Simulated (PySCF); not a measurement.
Members of one family of related compounds. Method: PySCF 2.14.0, density-fitted response routines, TDDFT B3LYP/def2-SVPD, vertical, gas phase, core orbitals frozen in the response. Geometries: PBE0-D3(BJ)/def2-SVP; one conformer of each isolated species. Triplets are in the Tamm–Dancoff approximation. 'Strongest' means the level of largest summed f among the lowest 10 singlets; it needn't be the same kind of state in each.

Problem. Rank by computed HOMO energy, lowest first.
A. `[SiH2]1c2c(c(O[SiH3])ccc2)C=C1`
B. `O=C(O)c1cccc2c1C=C[SiH2]2`
C. `OB(O)C1=CC=CC2=C1C=C[SiH2]2`
D. `O=Cc1cccc2c1C=C[SiH2]2`

Solution. D (-6.88 eV), B (-6.72 eV), C (-6.54 eV), A (-6.19 eV).

```csv
SMILES,HOMO (eV),T1 (eV),f (S1),α (au),first f ≥ 0.01 (nm),f (strongest),S1 mainly
O=Cc1cccc2c1C=C[SiH2]2,-6.88,2.93,0.000,137.0,312,0.25,H-1→L (90%)
O=C(O)c1cccc2c1C=C[SiH2]2,-6.72,2.92,0.102,140.9,298,0.30,H→L (68%)
OB(O)c1cccc2c1C=C[SiH2]2,-6.54,2.94,0.084,141.4,294,0.32,H→L (84%)
[SiH3]Oc1cccc2c1C=C[SiH2]2,-6.19,2.89,0.119,152.9,310,0.28,H→L (90%)
```

H and L stand for HOMO and LUMO.

Time and hardware: 4 timed runs behind this (TDDFT B3LYP/def2-SVPD; inputs of 19 to 21 atoms) needed 2.1 to 4.2 min of wall time each, on one thread of various Arm Neoverse processors. The hosts were shared, so the times are rough.
